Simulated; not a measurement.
Reactions of `C[O][In]([NH2])[NH2]`.

Isolated molecules relaxed with PBE0-D4/def2-TZVP; ΔE leaves out vibrations. CCSD(T)/CBS adds triple-zeta CCSD(T) − MP2 to the extrapolated MP2 energy (def2 sets, frozen cores). This one scheme is used for every species, atoms too. No spin–orbit coupling; open shells (•) take unrestricted orbitals. Spin–orbit coupling would lower the free atoms: a little for C, O; strongly for In. def2 core potentials past Kr. For Br, In outer-core shells are correlated without core-valence functions, so the limit isn't a true one: a few kJ/mol of doubt a bond, and 10 to 20 or more in all where bonds break to atoms. Scalar relativity is left out up to krypton. Each species was taken in one conformer, which may not be the lowest.

(1) Order these by ΔE at CCSD(T)/CBS, lowest first. (Estimate.)
A. `C[O][In]([NH2])[NH2]` + HBr → `[NH2][In]([NH2])[Br]` + CH₃OH
B. `C[O][In]([NH2])[NH2]` → `[CH2]` (triplet) + `[NH2][In]([NH2])[OH]`
C. `C[O][In]([NH2])[NH2]` → C• + 7 H• + In• + 2 N• + O•
D. `C[O][In]([NH2])[NH2]` + CH₄ → `C[O][In]([CH3])[NH2]` + NH₃
E. `C[O][In]([NH2])[NH2]` + `BNC` → `BN(C)C` + `[NH2][In]([NH2])[OH]`
F. `C[O][In]([NH2])[NH2]` + H₂ → `[NH2][InH][NH2]` + CH₃OH
G. `C[O][In]([NH2])[NH2]` + HCl → `[NH2][In]([NH2])[Cl]` + CH₃OH
H. `C[O][In]([NH2])[NH2]` + H–F → `C[O][In]([NH2])[F]` + NH₃

Largest T1 diagnostic: 0.016, for `C[O][In]([NH2])[F]`.

Results:

(1) A (-119.9 kJ/mol), G (-100.0 kJ/mol), H (-51.7 kJ/mol), E (-42.2 kJ/mol), F (+2.5 kJ/mol), D (+18.6 kJ/mol), B (+372.1 kJ/mol), C (+4009.3 kJ/mol).

Wall-clock times of runs on species here (2 to 13 atoms): PBE0-D4/def2-TZVP relaxation (17 runs), 0.15 s to 1.9 min each on 2 to 4 threads, plus one NVIDIA H100 GPU for 2 of the runs; PBE0-D4/def2-TZVP vibrational analysis (17 runs), 0.15 s to 7.2 min each on 2 to 4 threads, plus one NVIDIA H100 GPU for 2 of the runs. They ran on various AMD EPYC and Arm Neoverse processors (where recorded). Some hosts and some GPUs were shared with other jobs. The program was a development build.
